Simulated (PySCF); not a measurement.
Isomers of C6H8N2S, mass 140.041 u with the commonest isotopes. Level of theory: PBE0/pcSseg-1 in PySCF (dipole) on a GFN2-xTB geometry, gas phase. One conformer each, none proved a minimum here; rigid rotors.

Problem. Order these by out-of-plane moment Σ m c² = (Ia + Ib − Ic)/2, smallest first.
A. `[CH2:1]=[CH:2][c:3]1[n:4][n:5][s:6][c:7]1[CH2:8][CH3:9]` with C1–C2–C3–N4 -1°, S6–C7–C8–C9 -93°
B. `[CH3:1][c:2]1[n:3][n:4][s:5][c:6]1[CH:7]1[CH2:8][CH2:9]1` with S5–C6–C7–C8 35°
C. `[cH:1]1[n:2][c:3]([CH:4]2[CH2:5][CH2:6][CH2:7]2)[n:8][s:9]1` with N2–C3–C4–C5 -51°, C3–C4–C5–C6 132°, C4–C5–C6–C7 -13°, C5–C6–C7–C4 13°, C3–C4–C7–C6 -132°
D. `[CH3:1][S:2][c:3]1[cH:4][n:5][n:6][c:7]([CH3:8])[cH:9]1` with C1–S2–C3–C4 1°

Solution. D (3.20 u·Å²), A (19.86 u·Å²), B (21.30 u·Å²), C (39.56 u·Å²).

Problem. Order these by radius of gyration √(Σ m r²/M), smallest first.
A. `[CH3:1][c:2]1[n:3][n:4][c:5]([CH:6]2[CH2:7][CH2:8]2)[s:9]1` with N4–C5–C6–C7 -146°
B. `[CH3:1][S:2][c:3]1[cH:4][n:5][n:6][c:7]([CH3:8])[cH:9]1` with C1–S2–C3–C4 1°
C. `[CH2:1]=[CH:2][c:3]1[n:4][n:5][s:6][c:7]1[CH2:8][CH3:9]` with C1–C2–C3–N4 -1°, S6–C7–C8–C9 -93°
D. `[CH3:1][c:2]1[n:3][n:4][s:5][c:6]1[CH:7]1[CH2:8][CH2:9]1` with S5–C6–C7–C8 35°
E. `[cH:1]1[n:2][c:3]([CH:4]2[CH2:5][CH2:6][CH2:7]2)[n:8][s:9]1` with N2–C3–C4–C5 -51°, C3–C4–C5–C6 132°, C4–C5–C6–C7 -13°, C5–C6–C7–C4 13°, C3–C4–C7–C6 -132°

Solution. D (2.067 Å), C (2.123 Å), A (2.151 Å), E (2.224 Å), B (2.280 Å).

Problem. Order these by rotational constant B, largest first.
A. `[CH3:1][S:2][c:3]1[cH:4][n:5][n:6][cH:7][c:8]1[CH3:9]` with C1–S2–C3–C4 -2°
B. `[CH3:1][c:2]1[n:3][n:4][s:5][c:6]1[CH:7]1[CH2:8][CH2:9]1` with S5–C6–C7–C8 35°
C. `[CH3:1][S:2][c:3]1[cH:4][n:5][n:6][c:7]([CH3:8])[cH:9]1` with C1–S2–C3–C4 1°
D. `[CH3:1][c:2]1[n:3][n:4][c:5]([CH:6]2[CH2:7][CH2:8]2)[s:9]1` with N4–C5–C6–C7 -146°
E. `[CH2:1]=[CH:2][c:3]1[n:4][n:5][s:6][c:7]1[CH2:8][CH3:9]` with C1–C2–C3–N4 -1°, S6–C7–C8–C9 -93°
F. `[cH:1]1[n:2][c:3]([CH:4]2[CH2:5][CH2:6][CH2:7]2)[n:8][s:9]1` with N2–C3–C4–C5 -51°, C3–C4–C5–C6 132°, C4–C5–C6–C7 -13°, C5–C6–C7–C4 13°, C3–C4–C7–C6 -132°

Solution. E (1402 MHz), B (1272 MHz), A (1179 MHz), D (944.1 MHz), C (871.2 MHz), F (815.5 MHz).

| SMILES | point group | Ia (u·Å²) | Ib (u·Å²) | Ic (u·Å²) | κ | μa (D) | μb (D) | μc (D) |
| --- | --- | --- | --- | --- | --- | --- | --- | --- |
| Cc1nnsc1C1CC1 | Cs | 222.24 | 397.41 | 577.04 | -0.43 | 4.15 | 2.14 | 0.00 |
| c1nc(C2CCC2)ns1 | Cs | 112.60 | 619.72 | 653.21 | -0.98 | 0.47 | 1.06 | 0.00 |
| CSc1cnnc(C)c1 | Cs | 151.39 | 580.12 | 725.11 | -0.87 | 2.95 | 2.21 | 0.01 |
| C=Cc1nnsc1CC | C1 | 290.44 | 360.59 | 611.31 | 0.26 | 1.25 | 3.83 | 0.70 |
| CSc1cnncc1C | – | 214.33 | 428.50 | 636.46 | -0.51 | 3.93 | 2.03 | 0.03 |
| Cc1nnc(C2CC2)s1 | Cs | 133.76 | 535.28 | 626.48 | -0.91 | 1.13 | 3.09 | 0.00 |

Cost: 6 timed runs behind this (PBE0/pcSseg-1 NMR shielding; inputs of 17 atoms) needed 29 s to 3 min of wall time each (median 74 s), on one thread of various Arm Neoverse and Intel Xeon processors (where recorded). Some hosts were shared, so the times are rough.
